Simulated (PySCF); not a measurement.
Geometry (Å), atoms numbered from 1 in this order:
```xyz
22

C    -2.661    0.471    1.229
C    -2.034    0.232   -0.133
C    -0.578   -0.203   -0.061
C     0.013   -0.506   -1.444
Si    1.854   -0.893   -1.300
C     2.455    0.345   -0.008
C     1.397    0.478    1.090
O     0.130    0.825    0.599
H    -2.092    1.231    1.782
H    -2.666   -0.450    1.834
H    -3.702    0.815    1.138
H    -2.078    1.153   -0.740
H    -2.593   -0.538   -0.691
H    -0.520   -1.126    0.560
H    -0.116    0.385   -2.084
H    -0.539   -1.330   -1.923
H     2.572   -0.758   -2.606
H     2.048   -2.292   -0.797
H     2.598    1.325   -0.492
H     3.424    0.051    0.426
H     1.333   -0.465    1.672
H     1.676    1.274    1.800
```

Geometry: PBE0-D3(BJ)/def2-SVP; GIAO shifts from PySCF, gas phase, non-relativistic, averaged over equivalent atoms.

At B97-2/pcSseg-1 (213 basis functions, 65 s wall time on 1 thread of an Arm Neoverse N1, shared host):
| atoms | δ (ppm) |
| --- | --- |
| C3 | 79.4 |
| C7 | 69.1 |
| C2 | 37.0 |
| C4 | 16.0 |
| C1 | 13.4 |
| C6 | 9.8 |
| Si5 | -44.1 |
| O8 | 69.2 |
| H22 | 4.30 |
| H17 | 4.11 |
| H18 | 4.10 |
| H21 | 3.28 |
| H14 | 2.82 |
| H12 | 1.37 |
| H13 | 1.14 |
| H9/H10/H11 | 1.04 |
| H19 | 0.97 |
| H15 | 0.66 |
| H16 | 0.51 |
| H20 | 0.45 |

Shifts are taken against calculated references (same method and geometry level): 13C (183.69 ppm) and 29Si (357.41 ppm) and 1H (31.38 ppm) against TMS; 17O (331.62 ppm) vs H2O.

Predict the values at PBE0/pcSseg-1 on the same geometry.

Answers


```json
{"atoms": "C3", "δ at PBE0/pcSseg-1": "80.2", "change": "+0.8"}
{"atoms": "C7", "δ at PBE0/pcSseg-1": "69.5", "change": "+0.4"}
{"atoms": "C2", "δ at PBE0/pcSseg-1": "37.2", "change": "+0.2"}
{"atoms": "C4", "δ at PBE0/pcSseg-1": "16.0", "change": "+0.0"}
{"atoms": "C1", "δ at PBE0/pcSseg-1": "12.8", "change": "-0.6"}
{"atoms": "C6", "δ at PBE0/pcSseg-1": "9.5", "change": "-0.3"}
{"atoms": "Si5", "δ at PBE0/pcSseg-1": "-45.8", "change": "-1.7"}
{"atoms": "O8", "δ at PBE0/pcSseg-1": "70.9", "change": "+1.7"}
{"atoms": "H22", "δ at PBE0/pcSseg-1": "4.33", "change": "+0.03"}
{"atoms": "H17", "δ at PBE0/pcSseg-1": "4.20", "change": "+0.09"}
{"atoms": "H18", "δ at PBE0/pcSseg-1": "4.20", "change": "+0.10"}
{"atoms": "H21", "δ at PBE0/pcSseg-1": "3.28", "change": "+0.00"}
{"atoms": "H14", "δ at PBE0/pcSseg-1": "2.79", "change": "-0.03"}
{"atoms": "H12", "δ at PBE0/pcSseg-1": "1.37", "change": "+0.00"}
{"atoms": "H13", "δ at PBE0/pcSseg-1": "1.14", "change": "+0.00"}
{"atoms": "H9/H10/H11", "δ at PBE0/pcSseg-1": "1.03", "change": "-0.01"}
{"atoms": "H19", "δ at PBE0/pcSseg-1": "0.98", "change": "+0.01"}
{"atoms": "H15", "δ at PBE0/pcSseg-1": "0.66", "change": "+0.00"}
{"atoms": "H16", "δ at PBE0/pcSseg-1": "0.51", "change": "+0.00"}
{"atoms": "H20", "δ at PBE0/pcSseg-1": "0.44", "change": "-0.01"}
```

δ = σ(ref) − σ, references computed at the same level: TMS for 13C (σref 184.41) and 29Si (σref 351.99) and 1H (σref 31.27); H2O for 17O (σref 334.56).

The largest change is at Si5 (silicon bonded to 2 C, 2 H, in a 6-membered ring). Cost: 213 basis functions, 66 s wall time on 1 thread of an Arm Neoverse N1, shared host. The order of the carbon signals is the same at both levels.

Experimental scales use liquid or dissolved standards, which lie at an offset from isolated H2O (liquid H2O: subtract about 36 ppm).
